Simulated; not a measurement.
Cost and result up the ladder for InMe2Cl (C₂H₆ClIn) (10 atoms). The state is a singlet with charge 0. Geometry: PBE0-D4/def2-SVP.

```tsv
atom	x (Å)	y (Å)	z (Å)
In1	0.302	0.113	-0.342
C2	0.271	1.608	1.201
H3	0.633	1.176	2.145
H4	-0.754	1.975	1.355
H5	0.922	2.443	0.909
C6	-0.673	-1.759	-0.745
H7	-1.752	-1.593	-0.886
H8	-0.534	-2.450	0.099
H9	-0.250	-2.199	-1.657
Cl10	1.834	0.686	-2.078
```

The program on 2 threads of Arm Neoverse V1 on a shared host. Times are rough, and most runs start from the orbitals of an earlier one. ωB97M-V/def2-TZVP serves as the yardstick here, not as an exact answer. Differences are given only for rows in sets of like size (and for xTB, whose basis is part of the method), since another set adds its own error. Binding counts from free atoms at the same level (In doublet, C triplet, H doublet, Cl doublet; other spins of the atoms weren't run), without zero-point energy or a counterpoise term.

In the def2 sets In takes a core potential; there is no spin–orbit coupling. B3LYP takes the VWN-RPA correlation. HSE06 is defined as in plane-wave codes, on full-range PBE exchange. Correlated methods freeze 11 core orbitals; core or outer-core shells of In are correlated, in sets that lack core-valence functions.

Correlated methods converge slowly with the basis.

```json
{"level": "CAM-B3LYP-D4/def2-TZVP", "functions": "185", "binding energy per atom (eV)": "3.47", "difference from ωB97M-V/def2-TZVP (eV)": "-0.01"}
{"level": "ωB97M-V/def2-TZVP", "functions": "185", "binding energy per atom (eV)": "3.48", "difference from ωB97M-V/def2-TZVP (eV)": "0.00"}
{"level": "B3LYP-D4/def2-TZVP", "functions": "185", "binding energy per atom (eV)": "3.45", "difference from ωB97M-V/def2-TZVP (eV)": "-0.03"}
{"level": "B97M-V/def2-TZVP", "functions": "185", "binding energy per atom (eV)": "3.48", "difference from ωB97M-V/def2-TZVP (eV)": "0.00"}
{"level": "HSE06-D4/def2-TZVP", "functions": "185", "binding energy per atom (eV)": "3.48", "difference from ωB97M-V/def2-TZVP (eV)": "0.00"}
{"level": "r2SCANh-D4/def2-TZVP", "functions": "185", "binding energy per atom (eV)": "3.47", "difference from ωB97M-V/def2-TZVP (eV)": "-0.01"}
{"level": "CCSD(T)/def2-TZVP", "functions": "185", "binding energy per atom (eV)": "3.37", "difference from ωB97M-V/def2-TZVP (eV)": "-0.12"}
{"level": "PBE0-D4/def2-TZVP (with forces)", "functions": "185", "binding energy per atom (eV)": "3.48", "difference from ωB97M-V/def2-TZVP (eV)": "0.00"}
{"level": "LDA (SPW92)/def2-TZVP", "functions": "185", "binding energy per atom (eV)": "3.91", "difference from ωB97M-V/def2-TZVP (eV)": "0.43"}
{"level": "PBE-D4/def2-SVP", "functions": "102", "binding energy per atom (eV)": "3.51", "difference from ωB97M-V/def2-TZVP (eV)": "–"}
{"level": "PBE0-D4/def2-TZVPD", "functions": "230", "binding energy per atom (eV)": "3.48", "difference from ωB97M-V/def2-TZVP (eV)": "0.00"}
{"level": "PBE0-D4/def2-SVP", "functions": "102", "binding energy per atom (eV)": "3.48", "difference from ωB97M-V/def2-TZVP (eV)": "–"}
{"level": "ωB97X-V/def2-TZVP", "functions": "185", "binding energy per atom (eV)": "3.49", "difference from ωB97M-V/def2-TZVP (eV)": "0.00"}
{"level": "r2SCAN-D4/def2-TZVPD", "functions": "230", "binding energy per atom (eV)": "3.49", "difference from ωB97M-V/def2-TZVP (eV)": "0.00"}
```

**Question.** Estimate how long each takes.

**Answer.** PBE-D4/def2-SVP 1.4 s; LDA (SPW92)/def2-TZVP 1.8 s; PBE0-D4/def2-SVP 2.1 s; B3LYP-D4/def2-TZVP 4.2 s; HSE06-D4/def2-TZVP 4.6 s; CAM-B3LYP-D4/def2-TZVP 4.8 s; PBE0-D4/def2-TZVPD 6.5 s; PBE0-D4/def2-TZVP (with forces) 7 s; r2SCANh-D4/def2-TZVP 7.5 s; r2SCAN-D4/def2-TZVPD 9 s; ωB97X-V/def2-TZVP 13 s; B97M-V/def2-TZVP 14 s; ωB97M-V/def2-TZVP 15 s; CCSD(T)/def2-TZVP 1.8 min. On shared hardware such times vary by a factor of up to 3.
